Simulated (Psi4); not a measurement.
**MP2, SCS-MP2 and SOS-MP2 from spin components**

System: C$_{4}$H$_{5}$ (SMILES [CH-]1[C@@H]2C[C@H]12), charge -1, singlet, at a GFN2-xTB geometry (a gas-phase anion, which may not be bound at this level). Level: MP2/pcseg-1 (Psi4). Sums are taken with unrounded values, so a last digit can differ.

Input for Psi4:
```
memory 2 GB

molecule {
-1 1
  C    -0.01348128    1.18155902    0.44895058
  C     0.00640291   -1.09047136    0.32460397
  C     0.75400431    0.06221722   -0.26521490
  C    -0.75049844    0.04972316   -0.27751056
  H    -0.01520664    2.09591209   -0.26903994
  H    -0.00145211   -1.21255464    1.40980063
  H     0.01870869   -2.05397794   -0.20208349
  H     1.39180994   -0.01229614   -1.15053042
  H    -1.37242485   -0.03525157   -1.17312134
}

set basis pcseg-1
set freeze_core true

energy('mp2')
print_variables()
```

It gave an SCF energy of -154.129986 Eh, a same-spin correlation energy of -0.140426 Eh and an opposite-spin one of -0.420926 Eh.

**Question.** Work out the MP2, SCS-MP2 (6/5 and 1/3) and SOS-MP2 (1.3 and 0) correlation and total energies.

**Answer.** MP2: -0.420926 + (-0.140426) = -0.561351 Eh, total -154.691338 Eh, as the program printed. SCS-MP2: 1.2 × (-0.420926) + (-0.140426)/3 = -0.551919 Eh, total -154.681906 Eh. SOS-MP2: 1.3 × (-0.420926) = -0.547203 Eh, total -154.677190 Eh. Opposite spins carry 75 % of the MP2 correlation; same-spin pairs are already kept apart by exchange.
